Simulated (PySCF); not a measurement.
## At²⁺ (astatine, charge +2) across methods

[Xe] 4f14 5d10 6s1 6p4, high-spin 4P determinant (an excited configuration). Computed with PySCF 2.14 in x2c-TZVPPall, with the spin-free X2C one-electron Hamiltonian (Gaussian nucleus).

```csv
method,E (hartree),mean ε 6s α (eV),mean ε 6p α (eV),mean ε 6p β (eV),Σ⟨r²⟩ (bohr²),⟨S²⟩
wB97X-V,-22872.09,-44.117,-28.433,-25.872,55.88,3.753
UHF,-22865.70728,-47.306,-29.584,-24.691,56.44,3.761
PBE0,-22871.79,-41.351,-26.236,-23.547,55.86,3.754
PBE,-22872.12,-39.027,-24.849,-22.735,55.88,3.753
r2SCAN,-22872.00,-40.014,-25.373,-22.743,55.83,3.757
B97-3,-22871.45,-41.372,-26.154,-23.462,55.80,3.754
CAM-B3LYP,-22873.22,-42.961,-27.458,-24.941,55.99,3.753
```

**Question.** Estimate the same row for LDA.

**Answer.** E (hartree) = -22858.57; mean ε 6s α (eV) = -39.249; mean ε 6p α (eV) = -24.966; mean ε 6p β (eV) = -23.000; Σ⟨r²⟩ (bohr²) = 55.80; ⟨S²⟩ = 3.752.

Spin-orbit coupling is strong in this species (close to jj coupling), so the high-spin LS determinant is a model state, not a physical level.

Run times: 8 timed runs behind this took 1.1 to 12 s of wall time each (median 5.5 s), on one thread of Arm Neoverse V1. The hosts were shared, so the times are rough. Work shared with other runs, such as the integrals, isn't counted.
